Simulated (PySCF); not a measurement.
Job file and geometry (Å, from GFN2-xTB) of an NMR shielding run on SMILES COCC[BH2-][PH3+], C$_{3}$H$_{12}$BOP, GIAO PBE0/pcSseg-1 NMR shielding, non-relativistic, gas phase in PySCF 2.14.0, density-fitted response routines; density fitting, a coarse starting grid and PySCF grid level 2 are the driver's defaults:

```
$ OMP_NUM_THREADS=1 python probes_run.py task.json out

{"job": {"kind": "nmr", "xc": "PBE0", "basis": "pcSseg-1"}, "charge": 0, "multiplicity": 1}
C      1.967832     1.113425    -0.612301
O      0.870135     0.396154    -0.112087
C      0.876589    -0.985330    -0.444281
C     -0.399051    -1.592891     0.119176
B     -1.729150    -0.771859    -0.359516
P     -1.389962     1.115730    -0.065694
H      2.904191     0.733502    -0.188286
H      1.837456     2.154034    -0.317317
H      2.024051     1.048623    -1.705782
H      0.910952    -1.099410    -1.536829
H      1.779761    -1.449784    -0.019166
H     -0.315315    -1.591865     1.208435
H     -0.443284    -2.636902    -0.192394
H     -1.968008    -0.852297    -1.527798
H     -2.687605    -0.988611     0.319053
H     -2.592957     1.828056     0.012775
H     -0.793061     1.979274    -0.961930
H     -0.861332     1.606468     1.107525
```

Q: Write the output of this run.

A: 
```
coarse grid: 14496 points
cycle   1  E = -562.3527629512  dE =  5.361e-01  |g| = 6.038e-01  |ddm| = 3.503e+00
cycle   2  E = -562.2909612872  dE =  6.180e-02  |g| = 8.228e-01  |ddm| = 1.459e+00
cycle   3  E = -562.4412680807  dE = -1.503e-01  |g| = 9.890e-02  |ddm| = 8.609e-01
cycle   4  E = -562.4430060485  dE = -1.738e-03  |g| = 3.732e-02  |ddm| = 1.257e-01
cycle   5  E = -562.4433457344  dE = -3.397e-04  |g| = 7.667e-03  |ddm| = 4.068e-02
cycle   6  E = -562.4433578905  dE = -1.216e-05  |g| = 2.459e-03  |ddm| = 8.480e-03
cycle   7  E = -562.4433593479  dE = -1.457e-06  |g| = 3.217e-04  |ddm| = 2.182e-03
final grid: 132432 points
cycle   8  E = -562.4897749586  dE = -3.854e-05  |g| = 1.132e-02  |ddm| = 2.984e-02
cycle   9  E = -562.4897555181  dE =  1.944e-05  |g| = 1.543e-02  |ddm| = 1.797e-02
cycle  10  E = -562.4898011566  dE = -4.564e-05  |g| = 1.559e-03  |ddm| = 1.054e-02
cycle  11  E = -562.4898016801  dE = -5.235e-07  |g| = 1.705e-04  |ddm| = 1.528e-03
cycle  12  E = -562.4898016862  dE = -6.167e-09  |g| = 7.772e-05  |ddm| = 2.953e-04
cycle  13  E = -562.4898016876  dE = -1.364e-09  |g| = 1.872e-05  |ddm| = 7.804e-05
cycle  14  E = -562.4898016877  dE = -8.447e-11  |g| = 3.247e-06  |ddm| = 1.873e-05
converged SCF energy = -562.4898016877

GIAO shielding tensors (ppm)
atom      isotropic    diamagn.    paramagn.     s11        s22        s33       span
  0 C      129.643     243.639    -113.996     97.459    106.617    184.853     87.395
  1 O      282.411     404.634    -122.223    244.116    272.484    330.634     86.518
  2 C      106.822     246.014    -139.191     69.595     96.918    153.955     84.360
  3 C      167.933     247.397     -79.465    155.172    169.988    178.639     23.467
  4 B      140.727     186.633     -45.906    128.336    138.811    155.032     26.696
  5 P      490.312     966.068    -475.756    452.245    469.874    548.817     96.572
  6 H       28.318      28.749      -0.431     24.302     25.680     34.973     10.671
  7 H       28.165      30.152      -1.987     23.858     26.000     34.636     10.778
  8 H       28.689      29.481      -0.792     24.850     26.305     34.913     10.063
  9 H       28.411      31.380      -2.969     24.558     27.577     33.097      8.539
 10 H       27.866      30.612      -2.746     23.348     27.538     32.712      9.365
 11 H       30.678      31.259      -0.581     26.715     28.727     36.592      9.877
 12 H       30.797      29.459       1.338     26.403     27.886     38.101     11.699
 13 H       30.161      28.758       1.403     26.633     29.299     34.549      7.916
 14 H       30.238      28.930       1.308     26.223     29.293     35.197      8.973
 15 H       28.102      28.871      -0.769     22.959     24.435     36.912     13.952
 16 H       28.256      31.405      -3.149     23.205     27.822     33.743     10.538
 17 H       27.896      31.098      -3.202     22.930     27.128     33.629     10.700
```

Size and cost of the density-fitted run: 169 basis functions, 44 s wall time on 1 thread of an Arm Neoverse N1, shared host; peak memory 0.77 GiB.
